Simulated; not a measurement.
Consider the hydrogenolysis of the Sb–N bond: `CC[NH][SbH2]` + H₂ → `[SbH3]` + `CCN`.

Program: an electronic-structure code. Geometries: PBE0-D4/def2-TZVP. ΔE: electronic, gas phase. CCSD(T)/CBS is the MP2 limit (def2-TZVPP, def2-QZVPP) plus CCSD(T) − MP2 in def2-TZVPP, frozen cores. This one scheme is used for every species. Functionals use def2-TZVPP. def2 core potentials past Kr. For Sb outer-core shells are correlated without core-valence functions, which leaves a few kJ/mol of doubt a bond. One conformer a species, not always the lowest.

| level | ΔE (kJ/mol) |
| --- | --- |
| PBE-D4 | -36.7 |
| ωB97M-V | -41.2 |

**Question.** What does CCSD(T)/CBS give? (Estimate.)

**Answer.** The program gave: -32.1 kJ/mol. The listed levels differ from it by -4.6, -9.1 kJ/mol.

Largest T1 diagnostic among the species: 0.014.

From PBE to PBE0 (25 % exact exchange), in def2-TZVPP and without D4, ΔE moves by −6.1 kJ/mol. The D4 term adds +13.1 kJ/mol with B3LYP and +7.2 kJ/mol with PBE0; it sums over pairs of atoms, weighted by their polarisabilities, and B3LYP, whose exchange is more repulsive, gets the larger term.

B3LYP here is the variant with VWN-RPA as its local correlation; programs differ in this.

CCSD(T)/CBS has its own doubt, a few kJ/mol and more with outer-core shells, so smaller differences from it don't rank the levels.

Wall times of runs on species here (2 to 12 atoms): PBE0-D4/def2-TZVPP single point (4 runs), 0.05 to 3.4 s each; MP2/def2-QZVPP single point (2 runs), 8.5 to 28 s each. They ran on 2 to 4 threads of Arm Neoverse V1 (where recorded). Some hosts were shared, and the program was a development build.
